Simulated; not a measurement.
Charge is removed step by step from the 3p down level of Lv, starting from [Ne] 3s2 3p(up 3, down 3) 3d10 4s2 4p6 4d10 4f14 5s2 5p6 5d10 5f14 6s2 6p6 6d10 7s2 7p4. All-electron calculation, non-relativistic Kohn-Sham, PBE, spin-polarised, spherical densities, point nucleus; open shells are filled with parallel spins first (spin-orbit coupling, left out, can overturn this in heavy ions); relativity is left out, which matters for an element this heavy. Program: a radial shooting solver on a logarithmic mesh with Libxc functionals.

removed (e)  E - E(0) (eV)  eigenvalue (eV)  E minus straight line (eV)
0                    0.000          -7694.6                       0.000
0.25                1927.0          -7721.2                     -10.063
0.5                 3860.6          -7748.0                     -13.440
0.75                5801.0          -7775.0                     -10.096
1                   7748.1          -7802.1                       0.000

Removing the whole electron costs 7748.1 eV by Delta-SCF, against 7694.6 eV from minus the eigenvalue at the starting occupation. Slater's transition state (half an electron removed) gives 7748.0 eV. Integrating minus the eigenvalue over the occupation (Janak's theorem) gives 7748.1 eV. The mean slope of the eigenvalue, de/dn, is 108 eV per electron.

Time and hardware: 5 timed runs behind this needed 0.29 to 0.34 s of wall time each (median 0.3 s), on one thread (processor not recorded).
